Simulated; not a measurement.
Results of a calculation; reference values are marked as such.
Ca4+, 16 electrons, occupied as [Ne] 3s2 3p4.

Level of theory: Dirac Kohn-Sham, BLYP, spin-unpolarised, spherical densities, finite nucleus; open shells fill j = l - 1/2 first; Fermi nuclear charge, rms radius 3.4776 fm (a radial shooting solver on a logarithmic mesh with Libxc functionals).

Energy parts (eV):
| part | energy |
|---|---|
| total | -18381.913 |
| kinetic | 18530.607 |
| electron-nucleus | -42799.471 |
| Hartree | 6829.463 |
| exchange-correlation | -942.513 |

Orbitals (lengths in bohr, moments of r in powers of bohr; r(90%) holds 90 % of the orbital's charge):
| orbital | occ. | eigenvalue (eV) | <r^2> | <r> | r(90%) |
|---|---|---|---|---|---|
| 1s1/2 | 2 | -4010.561 | 0.007941 | 0.07683 | 0.137 |
| 2s1/2 | 2 | -471.8950 | 0.1567 | 0.3637 | 0.566 |
| 2p1/2 | 2 | -395.2303 | 0.1310 | 0.3252 | 0.537 |
| 2p3/2 | 4 | -391.5188 | 0.1329 | 0.3278 | 0.540 |
| 3s1/2 | 2 | -97.2830 | 1.377 | 1.096 | 1.63 |
| 3p1/2 | 2 | -77.5361 | 1.557 | 1.157 | 1.75 |
| 3p3/2 | 2 | -77.0684 | 1.573 | 1.163 | 1.76 |
| 3d3/2 | 0 | -47.5929 | 2.044 | 1.304 | 2.09 |
| 3d5/2 | 0 | -47.5501 | 2.048 | 1.305 | 2.09 |
| 4s1/2 | 0 | -34.9440 | 7.480 | 2.583 | 3.67 |
| 4p1/2 | 0 | -29.3795 | 8.933 | 2.815 | 4.03 |
| 4p3/2 | 0 | -29.2763 | 8.990 | 2.824 | 4.05 |

The highest occupied level is 3p3/2 at -77.068 eV. For comparison, the ionisation energy in NIST's Atomic Spectra Database is 84.3 eV (semi-empirical). In exact Kohn-Sham theory the highest level is minus the ionisation energy, but local and semilocal functionals leave it too shallow, through self-interaction and a potential that decays too fast; potentials with the right tail come closer.

Beside tabulated values, note that spin-unpolarised runs miss the spin-polarisation part of the exchange energy of open shells.

The calculation behind this took 0.08 s on one thread of Intel Xeon Platinum 8375C. The host was shared with other jobs.
